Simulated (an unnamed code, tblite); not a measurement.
Removing an electron: RuCp(CO)2(PH2) (C7H7O2PRu). Charge 0, multiplicity 1. Geometry: PBE-D4/def2-SVP. The unnamed code, gas phase; energy differences of separate SCF runs; the oxidised species was run as a doublet alone.

```
atom    x (Å)    y (Å)    z (Å)
 Ru1  -0.4599  -0.0312  -0.1958
  C2   1.3160  -0.7606   1.0331
  C3   1.5711   0.6056   0.6803
  C4   1.6440   0.6990  -0.7443
  C5   1.4490  -0.6290  -1.2829
  C6   1.2552  -1.5280  -0.1895
  H7   1.2212  -1.1569   2.0509
  H8   1.6624   1.4442   1.3817
  H9   1.8338   1.6109  -1.3221
 H10   1.4660  -0.9007  -2.3452
 H11   1.0950  -2.6103  -0.2637
 C12  -1.8529  -1.0779   0.4337
 O13  -2.7113  -1.7567   0.8343
 C14  -1.4947   0.5174  -1.6393
 O15  -2.1216   0.8517  -2.5628
 P16  -1.4037   1.8223   1.0812
 H17  -2.8005   1.7567   0.7177
 H18  -1.6693   1.1435   2.3327
```

In the def2 sets Ru takes a core potential; there is no spin–orbit coupling. The xTB rows come from tblite.

```json
{"level": "GFN1-xTB", "−HOMO (eV)": "11.09", "vertical IE (eV)": "13.69", "−LUMO (eV)": "8.17", "HOMO–LUMO gap (eV)": "2.92"}
{"level": "GFN2-xTB", "−HOMO (eV)": "10.13", "vertical IE (eV)": "12.65", "−LUMO (eV)": "7.50", "HOMO–LUMO gap (eV)": "2.63"}
{"level": "PBE-D4/def2-TZVP", "−HOMO (eV)": "5.35", "vertical IE (eV)": "7.87", "−LUMO (eV)": "2.01", "HOMO–LUMO gap (eV)": "3.34"}
{"level": "r2SCAN-D4/def2-TZVP", "−HOMO (eV)": "5.53", "vertical IE (eV)": "7.89", "−LUMO (eV)": "1.86", "HOMO–LUMO gap (eV)": "3.67"}
{"level": "PBE0-D4/def2-TZVP", "−HOMO (eV)": "6.34", "vertical IE (eV)": "7.96", "−LUMO (eV)": "1.04", "HOMO–LUMO gap (eV)": "5.30"}
```

 Raw xTB energy differences between charge states are shifted by several eV; the methods need an empirical correction for them.

Wall-clock times with 18 atoms in the input: PBE-D4/def2-TZVP single point in the unnamed code (2 runs), 13 to 21 s each on 4 threads; r2SCAN-D4/def2-TZVP single point in the unnamed code (2 runs), 22 to 43 s each on 4 threads; PBE0-D4/def2-TZVP single point in the unnamed code (2 runs), 23 to 70 s each on 4 threads. They ran on AMD EPYC 7R43. The hosts were shared, so the times are rough. The unnamed code was a development build.
